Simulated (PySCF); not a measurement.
**SMILES [cH]12->[Na+]345<-[cH]1[cH]->3[cH-]->4[cH]->52, C₅H₅Na**

Geometry:
```json
{"atom": "Na1", "x (Å)": "-0.029", "y (Å)": "0.024", "z (Å)": "-1.949"}
{"atom": "C2", "x (Å)": "-0.902", "y (Å)": "0.778", "z (Å)": "0.150"}
{"atom": "C3", "x (Å)": "0.464", "y (Å)": "1.099", "z (Å)": "0.131"}
{"atom": "C4", "x (Å)": "1.191", "y (Å)": "-0.101", "z (Å)": "0.109"}
{"atom": "C5", "x (Å)": "0.274", "y (Å)": "-1.163", "z (Å)": "0.111"}
{"atom": "C6", "x (Å)": "-1.018", "y (Å)": "-0.620", "z (Å)": "0.137"}
{"atom": "H7", "x (Å)": "-1.713", "y (Å)": "1.478", "z (Å)": "0.307"}
{"atom": "H8", "x (Å)": "0.883", "y (Å)": "2.087", "z (Å)": "0.272"}
{"atom": "H9", "x (Å)": "2.264", "y (Å)": "-0.191", "z (Å)": "0.225"}
{"atom": "H10", "x (Å)": "0.521", "y (Å)": "-2.211", "z (Å)": "0.226"}
{"atom": "H11", "x (Å)": "-1.935", "y (Å)": "-1.178", "z (Å)": "0.280"}
```

Theory: GIAO PBE0/def2-SVP magnetisability, rotational g tensor and spin-rotation constants, non-relativistic, gas phase (PySCF 2.14.0). Geometry: GFN2-xTB.

Q: Give the nuclear spin-rotation constants along the inertial axes (H = +C I·J) beside the isotropic shieldings.

A: Rotational constants 4.5381, 3.8952, 3.8950 GHz. A star marks the isotopologue with that one atom substituted, in its own axes.
```
atom  isotope  Caa (kHz)  Cbb (kHz)  Ccc (kHz)  mean (kHz)  σ (ppm)
 Na1     23Na      0.013      0.387      0.386       0.262    586.3
  H7       1H     -0.422     -0.005     -0.005      -0.144     25.3
  H8       1H     -0.423     -0.004     -0.004      -0.144     25.3
  H9       1H     -0.422     -0.005     -0.005      -0.144     25.3
 H10       1H     -0.421     -0.006     -0.006      -0.144     25.3
 H11       1H     -0.420     -0.006     -0.006      -0.144     25.3
  C2     13C*      0.568      1.477      1.083       1.043     90.3
```
Where two moments of inertia are equal or nearly so, the constants along those axes are given as their average.
For the geometry as given, no vibrational averaging.

Run time: the PySCF run behind this (11 atoms in its input) took 14 s of wall time on one thread of Intel Xeon Platinum 8259CL, with a peak memory of 0.48 GiB. The host was shared, so the time is rough.
